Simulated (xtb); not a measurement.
C4H2F3O2, charge +1, triplet, geometry from GFN2-xTB of the parent state (a state made from the parent by changing its charge; the spin is typed, not shown lowest); GFN1-xTB in xtb 6.7.1.

The xtb input:
```
$ xtb mol.xyz --gfn 1 --chrg 1 --uhf 2 --json

# file mol.xyz
11

O      0.82789346     1.23179624     0.36035721
C      0.28479060     0.17548767     0.04107469
C      0.94444449    -1.00447552    -0.38586818
C      2.30150257    -0.89639379    -0.42666776
O      3.00283525     0.10472525    -0.13516509
C     -1.25906103     0.06198459     0.09139805
F     -1.63968948    -0.90302803     0.93919210
F     -1.75514222    -0.25781263    -1.11120989
F     -1.83737272     1.19220159     0.47950405
H      0.40015599    -1.89020288    -0.64832010
H      2.41379458     0.89616470     0.15978629
```

Question: What does xtb print? Leave out banner, timings and long lists.

Answer: 
```
   ID    Z sym.   atoms
    1    8 O      1, 5
    2    6 C      2-4, 6
    3    9 F      7-9
    4    1 H      10, 11

           -------------------------------------------------
          |                Calculation Setup                |
           -------------------------------------------------

           -------------------------------------------------
          |                 G F N 1 - x T B                 |
           -------------------------------------------------

          ...................................................
          :                      SETUP                      :
          :.................................................:
          :  # basis functions                  40          :
          :  # atomic orbitals                  40          :
          :  # shells                           22          :
          :  # electrons                        50          :
          :  # halogen bonds                     0          :
          :  max. iterations                   250          :
          :  Hamiltonian                  GFN1-xTB          :
          :  restarted?                      false          :
          :  GBSA solvation                  false          :
          :  PC potential                    false          :
          :  electronic temp.          300.0000000     K    :
          :  accuracy                    1.0000000          :
          :  -> integral cutoff          0.2500000E+02      :
          :  -> integral neglect         0.1000000E-07      :
          :  -> SCF convergence          0.1000000E-05 Eh   :
          :  -> wf. convergence          0.2000000E-04 e    :
          :  Broyden damping             0.4000000          :
          :  net charge                          1          :
          :  unpaired electrons                  2          :
          ...................................................

 iter      E             dE          RMSdq      gap      omega  full diag
   1    -33.6408096 -0.336408E+02  0.746E+00    1.59       0.0  T
   2    -33.7603842 -0.119575E+00  0.521E+00    1.74       1.0  T
   3    -33.7732806 -0.128965E-01  0.279E+00    1.21       1.0  T
   4    -33.8262670 -0.529864E-01  0.681E-01    1.68       1.0  T
   5    -33.8276205 -0.135343E-02  0.222E-01    1.52       1.0  T
   6    -33.8270175  0.603003E-03  0.278E-01    1.60       1.0  T
   7    -33.8278434 -0.825902E-03  0.224E-01    1.58       1.0  T
   8    -33.8282715 -0.428110E-03  0.138E-01    1.59       1.0  T
   9    -33.8285564 -0.284875E-03  0.249E-02    1.59       1.2  T
  10    -33.8285513  0.508700E-05  0.277E-02    1.59       1.1  T
  11    -33.8285607 -0.946943E-05  0.149E-02    1.59       2.0  T
  12    -33.8285644 -0.366804E-05  0.297E-03    1.59      10.1  T
  13    -33.8285646 -0.146378E-06  0.575E-04    1.59      52.4  T
  14    -33.8285646 -0.564922E-08  0.635E-06    1.59    4745.8  T
  15    -33.8285646  0.732570E-11  0.222E-05    1.59    1358.3  T

   *** convergence criteria satisfied after 15 iterations ***

 transition dipole moment (au) for excitation:          25          26
     X       Y       Z
  -0.0032   0.0092  -0.0242  total (au/Debye):    0.026   0.066
 dE (eV)             :    2.304
 oscillator strength :  0.54449E-04

         :::::::::::::::::::::::::::::::::::::::::::::::::::::
         ::                     SUMMARY                     ::
         :::::::::::::::::::::::::::::::::::::::::::::::::::::
         :: total energy             -33.639228758504 Eh    ::
         :: gradient norm              0.122750417262 Eh/a0 ::
         :: HOMO-LUMO gap              1.589987973292 eV    ::
         ::.................................................::
         :: SCC energy               -33.828564567157 Eh    ::
         :: -> electrostatic           0.254925353272 Eh    ::
         :: repulsion energy           0.193215762940 Eh    ::
         :: dispersion energy         -0.003879954287 Eh    ::
[...]
        17        2.0000           -0.8234317             -22.4067
        18        2.0000           -0.8066955             -21.9513
        19        2.0000           -0.8002554             -21.7761
        20        2.0000           -0.7973108             -21.6959
        21        2.0000           -0.7825326             -21.2938
        22        2.0000           -0.7780774             -21.1726
        23        2.0000           -0.7764647             -21.1287
        24        1.7962           -0.7447288             -20.2651
        25        1.2038           -0.7421399             -20.1947
        26        1.0000           -0.6574799             -17.8909 (HOMO)
        27                         -0.5990489             -16.3010 (LUMO)
        28                         -0.4946070             -13.4589
        29                         -0.3594997              -9.7825
        30                         -0.3420482              -9.3076
        31                         -0.2639801              -7.1833
        32                         -0.2196909              -5.9781
        33                         -0.2046181              -5.5679
        34                         -0.1761441              -4.7931
        35                         -0.0614447              -1.6720
        36                         -0.0435554              -1.1852
        37                          0.0191989               0.5224
       ...                                ...                  ...
        40                          0.3693907              10.0516
      -------------------------------------------------------------
                  HL-Gap            0.0584310 Eh            1.5900 eV
             Fermi-level           -0.6858494 Eh          -18.6629 eV

  Mulliken/CM5 charges         n(s)   n(p)   n(d)
     1O    -0.34699 -0.41947   1.733  4.614  0.000
     2C     0.40976  0.44370   1.059  2.532  0.000
     3C     0.05501  0.00863   1.118  2.827  0.000
     4C     0.39979  0.42325   1.140  2.460  0.000
     5O    -0.29963 -0.47634   1.698  4.601  0.000
     6C     0.65335  0.71111   1.008  2.339  0.000
     7F    -0.17275 -0.19397   1.812  5.361  0.000
     8F    -0.17346 -0.19474   1.812  5.362  0.000
     9F    -0.14206 -0.16240   1.802  5.340  0.000
    10H     0.15688  0.21688   0.843  0.000  0.000
    11H     0.46012  0.64333   0.540  0.000  0.000

Wiberg/Mayer (AO) data.
largest (>0.10) Wiberg bond orders for each atom

 ---------------------------------------------------------------------------
     #   Z sym  total        # sym  WBO       # sym  WBO       # sym  WBO
 ---------------------------------------------------------------------------
     1   8 O    2.117 --     2 C    1.738    11 H    0.117
     2   6 C    3.816 --     1 O    1.738     3 C    1.114     6 C    0.818
     3   6 C    3.528 --     4 C    1.295     2 C    1.114    10 H    0.947
     4   6 C    3.099 --     5 O    1.586     3 C    1.295
     5   8 O    2.369 --     4 C    1.586    11 H    0.645
     6   6 C    3.785 --     9 F    0.991     7 F    0.954     8 F    0.954
                             2 C    0.818
     7   9 F    1.106 --     6 C    0.954
     8   9 F    1.105 --     6 C    0.954
     9   9 F    1.136 --     6 C    0.991
    10   1 H    0.980 --     3 C    0.947
    11   1 H    0.793 --     5 O    0.645     1 O    0.117
 ---------------------------------------------------------------------------

Topologies differ in total number of bonds
Writing topology from bond orders to xtbtopo.mol

 dipole moment from electron density (au)
     X       Y       Z
   1.8532  -1.0688  -0.4595  total (Debye):    5.562

           -------------------------------------------------
          | TOTAL ENERGY              -33.639228758504 Eh   |
          | GRADIENT NORM               0.122750417262 Eh/α |
          | HOMO-LUMO GAP               1.589987973292 eV   |
           -------------------------------------------------

normal termination of xtb
```
